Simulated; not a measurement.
**Molecular dynamics of TiBe27**

Input:

```yaml
crystal:
  lattice:
    - [6.87, 0.0, 0.0]
    - [3.435, 5.949595, 0.0]
    - [0.0, 0.0, 16.58843]
  atoms:
    - { symbol: Be, position: [0.0, 0.0, 0.060283] }
    - { symbol: Be, position: [0.3333333, 0.0, 0.060283] }
    - { symbol: Be, position: [0.6666667, 0.0, 0.060283] }
    - { symbol: Be, position: [0.0, 0.3333333, 0.060283] }
    - { symbol: Be, position: [0.3333333, 0.3333333, 0.060283] }
    - { symbol: Be, position: [0.6666667, 0.3333333, 0.060283] }
    - { symbol: Be, position: [0.0, 0.6666667, 0.060283] }
    - { symbol: Be, position: [0.3333333, 0.6666667, 0.060283] }
    - { symbol: Be, position: [0.6666667, 0.6666667, 0.060283] }
    - { symbol: Be, position: [-0.11814652, 0.21510072, 0.16275638] }
    - { symbol: Be, position: [0.23634816, 0.21502363, 0.162802] }
    - { symbol: Be, position: [0.55377102, 0.22558692, 0.17352391] }
    - { symbol: Be, position: [-0.11839967, 0.56986094, 0.16272665] }
    - { symbol: Be, position: [0.22033954, 0.55377978, 0.17029861] }
    - { symbol: Be, position: [0.55912484, 0.55373003, 0.17036147] }
    - { symbol: Be, position: [-0.10770577, 0.88716729, 0.17344822] }
    - { symbol: Be, position: [0.22054707, 0.89221645, 0.17030286] }
    - { symbol: Be, position: [0.55364454, 0.88702794, 0.17347462] }
    - { symbol: Be, position: [-0.00201605, 0.0109674, 0.27976943] }
    - { symbol: Be, position: [0.32421429, 0.01101826, 0.27985924] }
    - { symbol: Be, position: [0.66647345, 0.00011513, 0.27968048] }
    - { symbol: Be, position: [-0.00023786, 0.33376709, 0.24909906] }
    - { symbol: Be, position: [0.32417694, 0.33172508, 0.27982448] }
    - { symbol: Be, position: [0.67767111, 0.33123464, 0.27978352] }
    - { symbol: Be, position: [-0.00168515, 0.65774279, 0.27986162] }
    - { symbol: Be, position: [0.333184, 0.66636218, 0.27671147] }
    - { symbol: Be, position: [0.67724573, 0.65775176, 0.27991423] }
    - { symbol: Ti, position: [-0.00030611, 0.33343855, 0.37394137] }
basis:
  ecutwfc: 420.0
kpoints:
  mp_grid: { grid: [2, 2, 1] }
hamiltonian:
  xc: pbe
  dispersion: d3bj
scf:
  occupations: { method: fermi_dirac, width: 0.1 }
  lower_state_search: "off"
md:
  timestep: 1
  n_steps: 60
  ensemble: nvt_nose_hoover
  temperature: 500.0
  initial_velocities: maxwell_boltzmann
  seed: 537195
  nose_hoover: { tau: 50.0, chain_length: 3 }
  constraints: [{ sites: [0, 1, 2, 3, 4, 5, 6, 7, 8] }]
```

Launched with:

```bash
$ dft run input.yaml --threads 1 --pin off --max-ram 3072MiB --backend cpu --events-out ev --progress --plain --runs-dir out
```

It starts from a relaxed structure.

Output, in part (step lines):

```
md step     0: t =     0.00 fs  T =   500.0 K  F+E_penalty+E_count = -4999.79948704 eV  E_kin = 1.227970 eV  conserved = -4998.57151705 eV  (10 SCF iters)
md step     1: t =     1.00 fs  T =   496.1 K  F+E_penalty+E_count = -4999.78984573 eV  E_kin = 1.218336 eV  conserved = -4998.57151065 eV  (8 SCF iters)
md step     2: t =     2.00 fs  T =   484.4 K  F+E_penalty+E_count = -4999.76107364 eV  E_kin = 1.189631 eV  conserved = -4998.57145383 eV  (8 SCF iters)
md step     3: t =     3.00 fs  T =   465.3 K  F+E_penalty+E_count = -4999.71416088 eV  E_kin = 1.142867 eV  conserved = -4998.57134618 eV  (8 SCF iters)
md step     4: t =     4.00 fs  T =   439.7 K  F+E_penalty+E_count = -4999.65089933 eV  E_kin = 1.079862 eV  conserved = -4998.57119051 eV  (8 SCF iters)
md step     5: t =     5.00 fs  T =   408.5 K  F+E_penalty+E_count = -4999.57383075 eV  E_kin = 1.003187 eV  conserved = -4998.57099330 eV  (4 SCF iters)
md step     6: t =     6.00 fs  T =   373.0 K  F+E_penalty+E_count = -4999.48614198 eV  E_kin = 0.916050 eV  conserved = -4998.57076443 eV  (3 SCF iters)
md step     7: t =     7.00 fs  T =   334.8 K  F+E_penalty+E_count = -4999.39150671 eV  E_kin = 0.822131 eV  conserved = -4998.57051658 eV  (3 SCF iters)
md step     8: t =     8.00 fs  T =   295.4 K  F+E_penalty+E_count = -4999.29387923 eV  E_kin = 0.725377 eV  conserved = -4998.57026483 eV  (3 SCF iters)
md step     9: t =     9.00 fs  T =   256.4 K  F+E_penalty+E_count = -4999.19725601 eV  E_kin = 0.629761 eV  conserved = -4998.57002548 eV  (3 SCF iters)
md step    10: t =    10.00 fs  T =   219.5 K  F+E_penalty+E_count = -4999.10542823 eV  E_kin = 0.539037 eV  conserved = -4998.56981307 eV  (8 SCF iters)
md step    11: t =    11.00 fs  T =   185.9 K  F+E_penalty+E_count = -4999.02175383 eV  E_kin = 0.456521 eV  conserved = -4998.56963947 eV  (3 SCF iters)
md step    12: t =    12.00 fs  T =   156.7 K  F+E_penalty+E_count = -4998.94897571 eV  E_kin = 0.384917 eV  conserved = -4998.56951262 eV  (3 SCF iters)
md step    13: t =    13.00 fs  T =   132.8 K  F+E_penalty+E_count = -4998.88910591 eV  E_kin = 0.326209 eV  conserved = -4998.56943491 eV  (3 SCF iters)
md step    14: t =    14.00 fs  T =   114.7 K  F+E_penalty+E_count = -4998.84338398 eV  E_kin = 0.281629 eV  conserved = -4998.56940381 eV  (2 SCF iters)
md step    15: t =    15.00 fs  T =   102.5 K  F+E_penalty+E_count = -4998.81230467 eV  E_kin = 0.251683 eV  conserved = -4998.56941427 eV  (3 SCF iters)
md step    16: t =    16.00 fs  T =    96.2 K  F+E_penalty+E_count = -4998.79569857 eV  E_kin = 0.236241 eV  conserved = -4998.56945935 eV  (3 SCF iters)
md step    17: t =    17.00 fs  T =    95.5 K  F+E_penalty+E_count = -4998.79284721 eV  E_kin = 0.234645 eV  conserved = -4998.56953008 eV  (2 SCF iters)
md step    18: t =    18.00 fs  T =   100.1 K  F+E_penalty+E_count = -4998.80260925 eV  E_kin = 0.245835 eV  conserved = -4998.56961898 eV  (3 SCF iters)
md step    19: t =    19.00 fs  T =   109.3 K  F+E_penalty+E_count = -4998.82354175 eV  E_kin = 0.268465 eV  conserved = -4998.56971972 eV  (3 SCF iters)
md step    20: t =    20.00 fs  T =   122.6 K  F+E_penalty+E_count = -4998.85400581 eV  E_kin = 0.301003 eV  conserved = -4998.56982553 eV  (8 SCF iters)
md step    21: t =    21.00 fs  T =   139.2 K  F+E_penalty+E_count = -4998.89225142 eV  E_kin = 0.341808 eV  conserved = -4998.56993227 eV  (3 SCF iters)
md step    22: t =    22.00 fs  T =   158.5 K  F+E_penalty+E_count = -4998.93648131 eV  E_kin = 0.389188 eV  conserved = -4998.57003803 eV  (3 SCF iters)
md step    23: t =    23.00 fs  T =   179.7 K  F+E_penalty+E_count = -4998.98489732 eV  E_kin = 0.441440 eV  conserved = -4998.57014070 eV  (3 SCF iters)
md step    24: t =    24.00 fs  T =   202.3 K  F+E_penalty+E_count = -4999.03573298 eV  E_kin = 0.496878 eV  conserved = -4998.57023847 eV  (3 SCF iters)
md step    25: t =    25.00 fs  T =   225.5 K  F+E_penalty+E_count = -4999.08727728 eV  E_kin = 0.553852 eV  conserved = -4998.57033010 eV  (2 SCF iters)
md step    26: t =    26.00 fs  T =   248.7 K  F+E_penalty+E_count = -4999.13789354 eV  E_kin = 0.610761 eV  conserved = -4998.57041467 eV  (3 SCF iters)
md step    27: t =    27.00 fs  T =   271.2 K  F+E_penalty+E_count = -4999.18603658 eV  E_kin = 0.666068 eV  conserved = -4998.57049126 eV  (3 SCF iters)
md step    28: t =    28.00 fs  T =   292.5 K  F+E_penalty+E_count = -4999.23027214 eV  E_kin = 0.718320 eV  conserved = -4998.57055862 eV  (3 SCF iters)
md step    29: t =    29.00 fs  T =   312.0 K  F+E_penalty+E_count = -4999.26929937 eV  E_kin = 0.766172 eV  conserved = -4998.57061497 eV  (3 SCF iters)
md step    30: t =    30.00 fs  T =   329.2 K  F+E_penalty+E_count = -4999.30197808 eV  E_kin = 0.808409 eV  conserved = -4998.57065867 eV  (8 SCF iters)
md step    31: t =    31.00 fs  T =   343.7 K  F+E_penalty+E_count = -4999.32736033 eV  E_kin = 0.843989 eV  conserved = -4998.57068786 eV  (4 SCF iters)
md step    32: t =    32.00 fs  T =   355.1 K  F+E_penalty+E_count = -4999.34472474 eV  E_kin = 0.872077 eV  conserved = -4998.57070015 eV  (2 SCF iters)
md step    33: t =    33.00 fs  T =   363.2 K  F+E_penalty+E_count = -4999.35361135 eV  E_kin = 0.892087 eV  conserved = -4998.57069379 eV  (3 SCF iters)
md step    34: t =    34.00 fs  T =   368.0 K  F+E_penalty+E_count = -4999.35385177 eV  E_kin = 0.903716 eV  conserved = -4998.57066818 eV  (3 SCF iters)
md step    35: t =    35.00 fs  T =   369.3 K  F+E_penalty+E_count = -4999.34559272 eV  E_kin = 0.906975 eV  conserved = -4998.57062294 eV  (3 SCF iters)
md step    36: t =    36.00 fs  T =   367.4 K  F+E_penalty+E_count = -4999.32930668 eV  E_kin = 0.902206 eV  conserved = -4998.57055802 eV  (3 SCF iters)
md step    37: t =    37.00 fs  T =   362.4 K  F+E_penalty+E_count = -4999.30578699 eV  E_kin = 0.890084 eV  conserved = -4998.57047517 eV  (3 SCF iters)
md step    38: t =    38.00 fs  T =   354.9 K  F+E_penalty+E_count = -4999.27612495 eV  E_kin = 0.871595 eV  conserved = -4998.57037719 eV  (3 SCF iters)
md step    39: t =    39.00 fs  T =   345.3 K  F+E_penalty+E_count = -4999.24166834 eV  E_kin = 0.848001 eV  conserved = -4998.57026803 eV  (3 SCF iters)
md step    40: t =    40.00 fs  T =   334.2 K  F+E_penalty+E_count = -4999.20396217 eV  E_kin = 0.820783 eV  conserved = -4998.57015249 eV  (7 SCF iters)
md step    41: t =    41.00 fs  T =   322.3 K  F+E_penalty+E_count = -4999.16467491 eV  E_kin = 0.791566 eV  conserved = -4998.57003612 eV  (4 SCF iters)
md step    42: t =    42.00 fs  T =   310.3 K  F+E_penalty+E_count = -4999.12551400 eV  E_kin = 0.762041 eV  conserved = -4998.56992426 eV  (4 SCF iters)
md step    43: t =    43.00 fs  T =   298.8 K  F+E_penalty+E_count = -4999.08813699 eV  E_kin = 0.733867 eV  conserved = -4998.56982233 eV  (3 SCF iters)
md step    44: t =    44.00 fs  T =   288.5 K  F+E_penalty+E_count = -4999.05406358 eV  E_kin = 0.708587 eV  conserved = -4998.56973514 eV  (2 SCF iters)
md step    45: t =    45.00 fs  T =   280.0 K  F+E_penalty+E_count = -4999.02459517 eV  E_kin = 0.687544 eV  conserved = -4998.56966683 eV  (3 SCF iters)
md step    46: t =    46.00 fs  T =   273.5 K  F+E_penalty+E_count = -4999.00074736 eV  E_kin = 0.671808 eV  conserved = -4998.56962047 eV  (3 SCF iters)
md step    47: t =    47.00 fs  T =   269.6 K  F+E_penalty+E_count = -4998.98320078 eV  E_kin = 0.662122 eV  conserved = -4998.56959737 eV  (2 SCF iters)
md step    48: t =    48.00 fs  T =   268.3 K  F+E_penalty+E_count = -4998.97227274 eV  E_kin = 0.658872 eV  conserved = -4998.56959753 eV  (3 SCF iters)
md step    49: t =    49.00 fs  T =   269.6 K  F+E_penalty+E_count = -4998.96791202 eV  E_kin = 0.662076 eV  conserved = -4998.56961953 eV  (3 SCF iters)
md step    50: t =    50.00 fs  T =   273.4 K  F+E_penalty+E_count = -4998.96971655 eV  E_kin = 0.671398 eV  conserved = -4998.56966030 eV  (8 SCF iters)
md step    51: t =    51.00 fs  T =   279.4 K  F+E_penalty+E_count = -4998.97697207 eV  E_kin = 0.686177 eV  conserved = -4998.56971634 eV  (3 SCF iters)
md step    52: t =    52.00 fs  T =   287.3 K  F+E_penalty+E_count = -4998.98870793 eV  E_kin = 0.705487 eV  conserved = -4998.56978342 eV  (3 SCF iters)
md step    53: t =    53.00 fs  T =   296.5 K  F+E_penalty+E_count = -4999.00376569 eV  E_kin = 0.728200 eV  conserved = -4998.56985626 eV  (2 SCF iters)
md step    54: t =    54.00 fs  T =   306.6 K  F+E_penalty+E_count = -4999.02087449 eV  E_kin = 0.753058 eV  conserved = -4998.56992994 eV  (3 SCF iters)
md step    55: t =    55.00 fs  T =   317.1 K  F+E_penalty+E_count = -4999.03872758 eV  E_kin = 0.778755 eV  conserved = -4998.57000023 eV  (3 SCF iters)
md step    56: t =    56.00 fs  T =   327.4 K  F+E_penalty+E_count = -4999.05605447 eV  E_kin = 0.804003 eV  conserved = -4998.57006398 eV  (2 SCF iters)
md step    57: t =    57.00 fs  T =   337.0 K  F+E_penalty+E_count = -4999.07168410 eV  E_kin = 0.827606 eV  conserved = -4998.57011732 eV  (3 SCF iters)
md step    58: t =    58.00 fs  T =   345.5 K  F+E_penalty+E_count = -4999.08459549 eV  E_kin = 0.848509 eV  conserved = -4998.57015749 eV  (3 SCF iters)
md step    59: t =    59.00 fs  T =   352.5 K  F+E_penalty+E_count = -4999.09395380 eV  E_kin = 0.865836 eV  conserved = -4998.57018408 eV  (2 SCF iters)
md step    60: t =    60.00 fs  T =   357.9 K  F+E_penalty+E_count = -4999.09913133 eV  E_kin = 0.878918 eV  conserved = -4998.57019697 eV  (8 SCF iters)
```

All steps were run. The conserved energy stayed within 0.075 meV per atom of its start (net change 0.047 meV per atom), so the integration is sound. The mean temperature of the second half is 36 % below the set value. A run of 0.06 ps of so small a system gives no equilibrium averages. Limits of this set-up: coarse k mesh, thin slab, slab without dipole correction.

Mean squared displacements from the first frame to the last: Be 0.01 Å², Ti 0.07 Å².

Last frame:

```xyz
28
Lattice="6.8700 0.0000 0.0000 3.4350 5.9496 0.0000 0.0000 0.0000 16.5884" Properties=species:S:1:pos:R:3
Be 0.000 0.000 1.000
Be 2.290 0.000 1.000
Be 4.580 0.000 1.000
Be 1.145 1.983 1.000
Be 3.435 1.983 1.000
Be 5.725 1.983 1.000
Be 2.290 3.966 1.000
Be 4.580 3.966 1.000
Be 6.870 3.966 1.000
Be -0.132 1.301 2.687
Be 2.203 1.176 2.838
Be 4.561 1.334 2.855
Be 1.195 3.437 2.761
Be 3.379 3.224 2.882
Be 5.740 3.263 2.942
Be 2.316 5.303 2.860
Be 4.590 5.264 2.906
Be 6.904 5.346 2.844
Be 0.004 0.167 4.714
Be 2.243 0.043 4.662
Be 4.416 0.148 4.695
Be 1.058 2.054 4.247
Be 3.192 1.993 4.752
Be 5.593 1.906 4.804
Be 2.317 3.987 4.648
Be 4.556 3.962 4.689
Be 6.864 4.045 4.660
Ti 0.925 1.986 6.348
```

Run time: 5.8 min on 1 CPU thread of a shared host.
